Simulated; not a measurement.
Calculated with an electronic-structure code (gas phase, PBE0-D4/def2-TZVP geometries, no zero-point term in ΔE). CCSD(T)/CBS adds triple-zeta CCSD(T) − MP2 to the extrapolated MP2 energy (def2 sets, frozen cores). DFT in def2-TZVPP. B3LYP here is the variant with VWN-RPA as its local correlation; programs differ in this. For Ge outer-core shells are correlated without core-valence functions, which leaves a few kJ/mol of doubt a bond. Scalar relativity is left out up to krypton. One conformer a species, not always the lowest.

Consider the formal exchange of groups at a Ge–O bond: `CO[SiH2][O][GeH3]` + `CC(=N)S` → `N=[C](S)[GeH3]` + `CO[SiH2]OC`.

`CO[SiH2][O][GeH3]`:

Cartesian coordinates in Å:
```
C -0.707 2.023 -0.834
O 0.036 0.906 -0.411
Si 0.024 0.320 1.123
O 0.731 -1.137 1.088
Ge 0.792 -2.380 -0.188
H -0.285 2.955 -0.443
H -0.678 2.063 -1.924
H -1.755 1.956 -0.517
H 0.796 1.195 2.041
H -1.393 0.235 1.578
H 1.224 -3.665 0.530
H -0.608 -2.526 -0.804
H 1.823 -1.946 -1.239
```

`CC(=N)S`:

Z-matrix (Å, degrees):
```
C
C 1 1.494
H 1 1.093 2 110.6
H 1 1.093 2 110.6 3 -119.3
H 1 1.089 2 108.9 3 120.4
N 2 1.262 1 121.1 3 -120.4
S 2 1.781 1 116.7 3 59.5
H 6 1.019 2 112.9 1 -180.0
H 7 1.342 2 97.8 1 0.1
```

`N=[C](S)[GeH3]`:

Cartesian coordinates in Å:
```
N 1.166 0.979 1.078
C 0.171 0.326 0.656
S -1.245 -0.048 1.662
Ge 0.207 -0.335 -1.203
H 1.076 1.277 2.052
H -1.973 -0.674 0.723
H 1.423 0.264 -1.910
H 0.278 -1.869 -1.167
H -1.104 0.079 -1.892
```

`CO[SiH2]OC`:

Z-matrix (Å, degrees):
```
C
O 1 1.410
H 1 1.095 2 111.2
H 1 1.096 2 111.6 3 121.2
H 1 1.091 2 108.4 3 -119.3
Si 2 1.636 1 123.5 3 -75.6
O 6 1.636 2 113.5 1 66.6
H 6 1.482 2 110.4 1 -50.3
H 6 1.483 2 104.4 1 -173.1
C 7 1.410 6 123.5 2 66.6
H 10 1.095 7 111.2 6 -75.6
H 10 1.091 7 108.4 6 165.1
H 10 1.096 7 111.7 6 45.6
```

| level | ΔE (kJ/mol) | difference from CCSD(T)/CBS |
| --- | --- | --- |
| PBE-D4 | 114.9 | -12.5 |
| B3LYP-D4 | 122.9 | -4.5 |
| ωB97X-V | 127.8 | 0.4 |
| ωB97M-V | 127.3 | -0.1 |
| PBE | 115.0 | -12.4 |
| r2SCAN | 127.7 | 0.3 |
| PBE0 | 123.6 | -3.8 |
| B3LYP | 123.2 | -4.2 |
| MP2/def2-TZVPP | 133.3 | 5.9 |
| CCSD/def2-TZVPP | 130.1 | 2.7 |
| CCSD(T)/def2-TZVPP | 127.5 | 0.1 |
| HF/def2-QZVPP | 145.1 | 17.7 |
| MP2/def2-QZVPP | 133.8 | 6.4 |
| HF/CBS(def2) | 145.3 | 17.9 |
| MP2/CBS(def2) | 133.1 | 5.7 |
| CCSD/CBS(def2) | 129.9 | 2.5 |
| CCSD(T)/CBS | 127.4 | 0 |

Largest T1 diagnostic among the species: 0.013.

From PBE to PBE0 (25 % exact exchange), in def2-TZVPP and without D4, ΔE moves by +8.6 kJ/mol. In def2-TZVPP, CCSD(T) changes the Hartree–Fock value by −16.0 kJ/mol (the triples alone add −2.6 kJ/mol) and MP2 changes it by −10.2 kJ/mol.

CCSD(T)/CBS has its own doubt, a few kJ/mol and more with outer-core shells, so smaller differences from it don't rank the levels.

Wall-clock times of runs on species here (9 to 13 atoms): PBE-D4/def2-TZVPP single point (4 runs), 1.2 to 2.9 s each on 2 to 4 threads, plus one NVIDIA H100 GPU for one of the runs; B3LYP-D4/def2-TZVPP single point (4 runs), 1.9 to 5.5 s each on 2 to 4 threads, plus one NVIDIA H100 GPU for one of the runs; B97M-V/def2-TZVPP single point (2 runs), 3.5 to 8.5 s each on 2 to 4 threads; wB97M-V/def2-TZVPP single point (4 runs), 3.9 to 11 s each on 2 to 4 threads, plus one NVIDIA H100 GPU for one of the runs; PBE0-D4/def2-TZVP relaxation (4 runs), 8 to 73 s each on 2 to 4 threads, plus one NVIDIA H100 GPU for one of the runs; PBE0-D4/def2-TZVP vibrational analysis (2 runs), 47 s to 3.4 min each on 2 to 4 threads. They ran on various AMD EPYC, Arm Neoverse and Intel Xeon processors. The hosts and some GPUs were shared with other jobs. The program was a development build.
